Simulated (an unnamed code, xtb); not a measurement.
**Relative energy of two isomers of C5H2BrNS**

We compare a, `N#Cc1ccc(Br)s1`, a singlet, with b, `C#Cc1scnc1Br`, a singlet. Both are isolated molecules in the gas phase, relaxed with r2SCAN-D4/def2-SVP.

a (Å):

| atom | x (Å) | y (Å) | z (Å) |
| --- | --- | --- | --- |
| C | -2.4035 | 0.0905 | 0.7076 |
| C | -1.0147 | 0.1324 | 0.9563 |
| C | 0.0228 | -0.0399 | 0.0512 |
| C | 1.3014 | 0.0672 | 0.6470 |
| C | 1.2189 | 0.3203 | 2.0014 |
| Br | 2.6413 | 0.5372 | 3.1878 |
| N | -3.5535 | 0.0573 | 0.5081 |
| S | -0.4090 | 0.4309 | 2.5661 |
| H | -0.1514 | -0.2371 | -1.0079 |
| H | 2.2480 | -0.0351 | 0.1151 |

b (Å):

```xyz
10

C    -2.7390    0.3727    0.1347
C    -1.5752    0.2098    0.4573
C    -0.2345    0.0178    0.8274
C     2.0380   -0.7735    1.2398
C     0.6281    0.8696    1.5155
Br    0.1128    2.5656    2.1215
N     1.8829    0.4223    1.7385
S     0.6462   -1.4439    0.4547
H    -3.7648    0.5260   -0.1458
H     2.9710   -1.3405    1.2975
```

Quicker runs give these differences E(b) − E(a): GFN2-xTB +10.3 kcal/mol; HF/STO-3G +43.0 kcal/mol (at GFN2-xTB geometries); r2SCAN-D4/def2-SVP//GFN2-xTB +30.3 kcal/mol.

Problem. Estimate E(b) − E(a) at the level CCSD(T)/def2-SVP + ΔMP2/def2-TZVPP.

Solution. Calculated at CCSD(T)/def2-SVP + ΔMP2/def2-TZVPP: E(b) − E(a) = +32.3 kcal/mol, so structure a lies lower.

Level by level:

```tsv
level	geometry	E(b) − E(a) (kcal/mol)	departure from the last row (kcal/mol)	job, with rough time for the two
GFN2-xTB	GFN2-xTB	+10.3	−22.0	optimisation
HF/STO-3G	GFN2-xTB	+43.0	+10.7	single point, 0.64 s
r2SCAN-D4/def2-SVP//GFN2-xTB	GFN2-xTB	+30.3	−1.9	single point, 5 s
r2SCAN-D4/def2-SVP	r2SCAN-D4/def2-SVP	+30.1	−2.2	optimisation, 41 s
HF/def2-SVP	r2SCAN-D4/def2-SVP	+34.9	+2.6	part of the CCSD(T) run
MP2/def2-SVP	r2SCAN-D4/def2-SVP	+34.6	+2.4	part of the CCSD(T) run
CCSD(T)/def2-SVP	r2SCAN-D4/def2-SVP	+33.9	+1.6	single point
CCSD(T)/def2-SVP + ΔMP2/def2-TZVPP	r2SCAN-D4/def2-SVP	+32.3		single point, 99 s
```

As drawn, b has 1 C≡C, 2 C∷N in place of 1 C≡N, 2 C∷C (∷ is an aromatic bond).

None of the levels shown reverses the order. The largest departure from CCSD(T)/def2-SVP + ΔMP2/def2-TZVPP is that of GFN2-xTB, 22.0 kcal/mol. The last row adds to CCSD(T) the change of the MP2 difference between the two basis sets, here −1.6 kcal/mol.

With thermal terms from frequencies at re-optimised GFN2-xTB minima (ideal gas, soft modes damped towards free rotors, one conformer each, 298.15 K, 1 atm): the zero-point term adds −0.9 kcal/mol; ΔH is +31.5 and ΔG +31.3 kcal/mol.

The correlated steps freeze 20 core orbitals; the filled d shell of Br is correlated, in a basis made for valence electrons. Codes used: unnamed code, xtb 6.7.1; the last row on 4 threads of Arm Neoverse V1 on a shared host.

Wall times with 10 atoms in the input: unnamed code (10 runs), 0.3 to 38 s each. They ran on 4 threads of Arm Neoverse V1. The machines were shared, and the unnamed code was a development build.
